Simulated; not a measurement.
Values are calculated unless marked as measured or tabulated.
U LIV, configuration [Kr] 4d3.

Code: a radial shooting solver on a logarithmic mesh with Libxc functionals. Model: non-relativistic Kohn-Sham, LB94 model potential, spin-polarised, spherical densities, point nucleus; open shells are filled with parallel spins first (spin-orbit coupling, left out, can overturn this in heavy ions); relativity is left out, which matters for an element this heavy.

Energy parts (eV):
part                   energy
kinetic             642155.11
electron-nucleus  -1401108.89
Hartree             126089.51
(The LB94 potential has no energy functional, so no total or exchange-correlation energy is given.)

Orbitals (lengths in bohr, moments of r in powers of bohr; <r^-3> diverges for s and p1/2):
orbital,occ.,eigenvalue (eV),<r^2>,<1/r>,<r^4>,<r^-3>
1s up,1,-103492.8,0.0003603,91.48,3.267e-07,-
1s down,1,-103493.1,0.0003603,91.48,3.267e-07,-
2s up,1,-20277.58,0.005519,21.71,0.00005081,-
2s down,1,-20275.21,0.005518,21.72,0.00005079,-
2p up,3,-19721.66,0.004050,21.77,0.00003146,28280
2p down,3,-19720.43,0.004049,21.77,0.00003144,28290
3s up,1,-7099.210,0.03222,8.692,0.001519,-
3s down,1,-7099.833,0.03223,8.687,0.001518,-
3p up,3,-6834.916,0.02931,8.655,0.001308,6620
3p down,3,-6834.640,0.02932,8.650,0.001308,6608
3d up,5,-6348.353,0.02206,8.585,0.0008209,1202
3d down,5,-6345.851,0.02209,8.581,0.0008221,1201
4s up,1,-3434.684,0.1217,4.378,0.02032,-
4s down,1,-3426.336,0.1216,4.381,0.02033,-
4p up,3,-3313.542,0.1188,4.336,0.01970,2201
4p down,3,-3305.427,0.1188,4.341,0.01969,2208
4d up,3,-3098.727,0.1100,4.252,0.01752,389.5
4d down,0,-3091.779,0.1097,4.261,0.01748,392.1

The highest occupied level is 4d up at -3098.7 eV. Spin moment in Bohr magnetons: 3.

Run time: the calculation behind this took 0.14 s of wall time on one thread (processor not recorded).
